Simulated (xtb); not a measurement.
C₃H₈N (SMILES C[C](C)N), doublet, at a GFN2-xTB geometry.

The xtb input:
```
$ xtb mol.xyz --gfn 2 --uhf 1 --gbsa methanol --json

# file mol.xyz
12

C     -1.19900215    -0.83639300     0.12677471
C      0.01387559     0.02593350     0.15918196
C      1.35357790    -0.54836869    -0.14265299
N     -0.15604386     1.41099659     0.03001501
H     -1.00348330    -1.78518800     0.62292084
H     -1.52305459    -1.06507776    -0.90040408
H     -2.03019307    -0.34664268     0.63260756
H      1.47859716    -1.50511862     0.36093446
H      2.14235413     0.12417312     0.19219051
H      1.50113967    -0.72383813    -1.21961119
H      0.58823510     1.88250990    -0.46690228
H     -1.07199613     1.69517515    -0.29166300
```

Question: Give the partial charges in atom order at the level xtb with GFN2-xTB with GBSA(methanol).

Answer: C1 -0.11, C2 -0.01, C3 -0.11, N4 -0.31, H5 0.04, H6 0.03, H7 0.04, H8 0.04, H9 0.04, H10 0.03, H11 0.17, H12 0.17

Question: Predict the total energy from GFN2-xTB with GBSA(methanol).

Answer: -13.3521 Eh

Question: What dipole moment does GFN2-xTB with GBSA(methanol) give?

Answer: 1.63 D
